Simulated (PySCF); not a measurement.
## Computed vibrations of Pt(HCN)2

Pt(HCN)2 (singlet). PySCF 2.14.0, RKS PBE0, Pt def2-SVP with ECP60, N def2-SVP, C def2-SVP, H def2-SVP; non-relativistic Hamiltonian with scalar-relativistic core potentials where named; density fitting; no spin-orbit coupling. Central differences of gradients.

```xyz
7

Pt    0.0000    0.0000    0.0000
N     0.0000    0.0000    1.9040
C     0.0000    0.0000    3.0615
H     0.0000    0.0000    4.1389
N     0.0000    0.0000   -1.9040
C     0.0000    0.0000   -3.0615
H     0.0000    0.0000   -4.1389
```

Run from Python with OMP_NUM_THREADS=2. Where DIIS fails, smearing, a level shift and second-order steps follow.
It took 29 s on 2 threads of Arm Neoverse V2, on a shared host.

(1) What are the harmonic wavenumbers and infrared intensities?

(2) Is this a minimum?

## Answers

(1) Modes are labelled in D∞h; negative numbers are unstable modes, those under 60 cm⁻¹ near the noise; a finer grid moves soft modes by up to 10 cm⁻¹.
```json
{"cm⁻¹": "75", "km/mol": "17.7", "symmetry": "πu"}
{"cm⁻¹": "75", "km/mol": "17.7", "symmetry": "πu"}
{"cm⁻¹": "282", "km/mol": "0.0", "symmetry": "πg"}
{"cm⁻¹": "282", "km/mol": "0.0", "symmetry": "πg"}
{"cm⁻¹": "405", "km/mol": "29.1", "symmetry": "πu"}
{"cm⁻¹": "405", "km/mol": "29.1", "symmetry": "πu"}
{"cm⁻¹": "430", "km/mol": "132.8", "symmetry": "σu+"}
{"cm⁻¹": "478", "km/mol": "0.0", "symmetry": "σg+"}
{"cm⁻¹": "616", "km/mol": "73.4", "symmetry": "πu"}
{"cm⁻¹": "616", "km/mol": "73.4", "symmetry": "πu"}
{"cm⁻¹": "618", "km/mol": "0.0", "symmetry": "πg"}
{"cm⁻¹": "618", "km/mol": "0.0", "symmetry": "πg"}
{"cm⁻¹": "2202", "km/mol": "633.1", "symmetry": "σu+"}
{"cm⁻¹": "2232", "km/mol": "0.0", "symmetry": "σg+"}
{"cm⁻¹": "3485", "km/mol": "882.6", "symmetry": "σu+"}
{"cm⁻¹": "3490", "km/mol": "0.0", "symmetry": "σg+"}
```

(2) Yes. Ideal gas at 298.15 K and 1 bar: S = 317.9 J/(mol K), Cp = 100.1 J/(mol K), H − H(0 K) = 19.7 kJ/mol (rigid rotor, harmonic modes, spin degeneracy alone).
